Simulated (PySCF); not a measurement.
A side-by-side comparison of computed properties.

First species: Si(NMe2)Cl3, C2H6Cl3NSi.
Geometry (PBE0-D3(BJ)/def2-SVP, Å), atoms numbered from 1 in this order:
```
atom  x, y, z in Å
Si1    0.0807   -0.0335   -1.5750
N2     0.0570    0.1085    0.1195
C3     1.0177   -0.5773    0.9563
C4    -1.0894    0.6271    0.8331
H5     1.3826    0.0985    1.7497
H6     1.8876   -0.8993    0.3682
H7     0.5801   -1.4685    1.4439
H8    -1.7547    1.1791    0.1555
H9    -1.6756   -0.1777    1.3151
H10   -0.7623    1.3269    1.6224
Cl11   2.0186   -0.0696   -2.2382
Cl12  -0.8862    1.5636   -2.4186
Cl13  -0.8255   -1.7300   -2.3098
```

Second species: Zr(C5H4I)Cl3, C₅H₄Cl₃IZr (singlet state).
SMILES: `[Cl][Zr+]1234([Cl])([Cl])<-[cH]5[cH]->1[cH]->2[c-]->3(I)[cH]->45`

Levels: B3LYP/def2-SVPD for HOMO energy, LUMO energy, HOMO–LUMO gap and static isotropic polarisability; TDDFT B3LYP/def2-SVPD for lowest singlet excitation; TDA B3LYP/def2-SVPD for lowest triplet excitation (Tamm–Dancoff). Geometries: PBE0-D3(BJ)/def2-SVP. All species are isolated and taken at one optimised geometry (atoms past krypton carry core potentials, spin–orbit coupling is left out); the electronic structure was computed with PySCF and density fitting.

```tsv
property	column X	column Y
HOMO energy	-7.24 eV	-7.03 eV
LUMO energy	-2.45 eV	-0.49 eV
HOMO–LUMO gap	4.79 eV	6.54 eV
lowest singlet excitation	3.94 eV	5.64 eV
lowest triplet excitation (Tamm–Dancoff)	3.66 eV	5.43 eV
static isotropic polarisability	167.9 au	97.9 au
```

Task: Which column belongs to which species?

Result: Column X is the second species and column Y the first. The first has 13 atoms and 90 electrons, the second 14 and 178.

Task: How does each property change from the first species to the second?

Result: HOMO energy -0.21 eV; LUMO energy -1.96 eV; HOMO–LUMO gap -1.75 eV; lowest singlet excitation -1.70 eV; lowest triplet excitation (Tamm–Dancoff) -1.77 eV; static isotropic polarisability +70.0 au.

On the first: S1 lies 0.90 eV below the HOMO–LUMO gap; its leading configuration is HOMO→LUMO, weight 0.99. The vertical singlet–triplet gap S1 − T1 is 0.21 eV (TDDFT singlet less Tamm–Dancoff triplet; S1: HOMO→LUMO, weight 0.99; T1: HOMO→LUMO, weight 0.94).

On the second: The polarisability is 24.87 Å³ as a volume (1 au = 0.148185 Å³). The 10 singlets span 3.94 to 4.99 eV, and their oscillator strengths add up to 0.14. Atoms past krypton carry effective core potentials; spin–orbit coupling is left out.

Cost: of two timed runs behind this (TDDFT B3LYP/def2-SVPD; inputs of 13 to 14 atoms), the shorter took 50 s of wall time and the longer 13 min, on one thread of Arm Neoverse V1. The hosts were shared with other jobs, which can slow a run.
